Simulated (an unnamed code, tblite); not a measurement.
Forces on (Cl2Ga-mu-NMe2)2 (C₄H₁₂Cl₄Ga₂N₂) at its r2SCAN-D4/def2-SVP geometry. Charge 0, multiplicity 1.

The xTB rows come from tblite. Single mean-field runs in def2-TZVP are fitted with def2-universal-jkfit.

GFN2-xTB (tblite), largest force 1.36 eV/Å:

```xyz
24
positions Å, forces eV/Å
Ga    1.402   -0.159   -0.169    1.344   -0.152   -0.161
Cl    2.706   -0.391    1.539   -0.437    0.078   -0.575
Cl    2.286   -0.175   -2.141   -0.297    0.005    0.663
N    -0.166   -1.401   -0.063   -0.091   -0.761   -0.037
C    -0.407   -2.165   -1.306    0.003   -0.176    0.187
C    -0.127   -2.314    1.100   -0.042   -0.153   -0.203
Ga   -1.401    0.159    0.177   -1.342    0.151    0.171
Cl   -2.714    0.392   -1.524    0.441   -0.078    0.572
Cl   -2.275    0.173    2.154    0.292   -0.004   -0.665
N     0.167    1.401    0.064    0.091    0.762    0.032
C     0.407    2.172    1.302   -0.004    0.176   -0.188
C     0.125    2.307   -1.104    0.042    0.153    0.201
H    -1.369   -2.700   -1.245    0.149    0.089    0.005
H    -0.438   -1.491   -2.172    0.023   -0.012    0.191
H     0.400   -2.900   -1.464   -0.121    0.119    0.038
H    -1.085   -2.850    1.197    0.145    0.091   -0.028
H     0.683   -3.052    0.978   -0.124    0.122    0.006
H     0.053   -1.751    2.026   -0.023    0.011   -0.191
H     1.370    2.706    1.238   -0.149   -0.089   -0.004
H    -0.400    2.908    1.456    0.120   -0.120   -0.037
H     0.438    1.503    2.173   -0.022    0.011   -0.191
H    -0.053    1.739   -2.027    0.022   -0.011    0.191
H    -0.686    3.045   -0.986    0.124   -0.121   -0.005
H     1.083    2.844   -1.204   -0.145   -0.090    0.029
```

r2SCAN-D4/def2-TZVP (unnamed code), largest force 0.31 eV/Å:

```
Ga 0.110 -0.012 -0.013
Cl -0.045 0.011 -0.127
Cl -0.015 -0.004 0.135
N 0.004 0.036 0.002
C -0.052 -0.185 -0.250
C 0.005 -0.214 0.231
Ga -0.110 0.012 0.014
Cl 0.046 -0.011 0.127
Cl 0.014 0.005 -0.135
N -0.004 -0.036 -0.002
C 0.051 0.186 0.249
C -0.004 0.213 -0.232
H 0.248 0.140 -0.002
H 0.010 -0.181 0.241
H -0.205 0.191 0.054
H 0.244 0.142 -0.038
H -0.208 0.194 0.018
H -0.049 -0.150 -0.257
H -0.248 -0.140 0.003
H 0.204 -0.192 -0.053
H -0.009 0.180 -0.242
H 0.049 0.152 0.256
H 0.209 -0.193 -0.017
H -0.244 -0.142 0.039
```

r2SCAN0-D4/def2-TZVP (unnamed code), largest force 0.47 eV/Å:

```
Ga 0.002 0.000 0.000
Cl -0.147 0.029 -0.253
Cl -0.086 -0.003 0.281
N -0.003 -0.020 -0.001
C -0.030 -0.126 -0.124
C -0.002 -0.140 0.111
Ga -0.002 -0.001 0.000
Cl 0.148 -0.029 0.252
Cl 0.084 0.003 -0.281
N 0.003 0.020 0.001
C 0.029 0.126 0.123
C 0.002 0.140 -0.112
H 0.399 0.224 -0.011
H 0.014 -0.282 0.369
H -0.331 0.306 0.079
H 0.395 0.226 -0.054
H -0.335 0.310 0.037
H -0.076 -0.235 -0.394
H -0.399 -0.223 0.012
H 0.331 -0.307 -0.077
H -0.013 0.281 -0.371
H 0.075 0.237 0.393
H 0.336 -0.309 -0.035
H -0.394 -0.226 0.055
```

Wall-clock times with 24 atoms in the input: r2SCAN-D4/def2-TZVP single point in the unnamed code, 12 s on one NVIDIA H100 GPU, with 2 threads; r2SCAN0-D4/def2-TZVP single point in the unnamed code, 14 s on one NVIDIA H100 GPU, with 2 threads. They ran on 2 threads of AMD EPYC 7R13, plus one NVIDIA H100 GPU. The times give a sense of scale, and aren't a controlled comparison. The hosts and some GPUs were shared, so the times are rough. The unnamed code was a development build.
